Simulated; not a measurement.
Reactions of `[F][Sb]([F])[SiH3]`.

Program: an electronic-structure code. Geometries: PBE0-D4/def2-TZVP. ΔE: electronic, gas phase. CCSD(T)/CBS is the MP2 limit (def2-TZVPP, def2-QZVPP) plus CCSD(T) − MP2 in def2-TZVPP, frozen cores. def2 core potentials past Kr. For As, Mg, Sb outer-core shells are correlated without core-valence functions, which leaves a few kJ/mol of doubt a bond. Scalar relativity is left out up to krypton. Each species was taken in one conformer, which may not be the lowest.

(1) Order these by ΔE at CCSD(T)/CBS, lowest first. (An estimate is asked.)
A. `[F][Sb]([F])[SiH3]` + `[AsH3]` → `[SiH3][AsH2]` + `[F][SbH][F]`
B. `[F][Sb]([F])[SiH3]` + `O[AsH2]` → `[SiH3]O[AsH2]` + `[F][SbH][F]`
C. `[F][Sb]([F])[SiH3]` + `B1C[SiH2]1` → `[SiH3][SiH]1BC1` + `[F][SbH][F]`
D. `[F][Sb]([F])[SiH3]` + `CC(=O)O` → `CC(=O)O[SiH3]` + `[F][SbH][F]`
E. `[F][Sb]([F])[SiH3]` + `[OH][Mg][N]([SiH3])[SiH3]` → `[SiH3][O][Mg][N]([SiH3])[SiH3]` + `[F][SbH][F]`
F. `[F][Sb]([F])[SiH3]` + `B[SiH](O)[SiH3]` → `B[SiH]([SiH3])O[SiH3]` + `[F][SbH][F]`

Largest T1 diagnostic: 0.015, for `[F][Sb]([F])[SiH3]`.

Answers

(1) E (-102.9 kJ/mol), F (-82.7 kJ/mol), B (-70.5 kJ/mol), D (-58.9 kJ/mol), A (-8.5 kJ/mol), C (+9.7 kJ/mol).

Wall times of runs on species here: CCSD(T)/def2-QZVPP single point (2 runs), 4.7 s to 2.5 min each. They ran on 2 threads (processor not recorded), plus one NVIDIA H100 GPU for one of the runs. Some shared GPUs; development build.
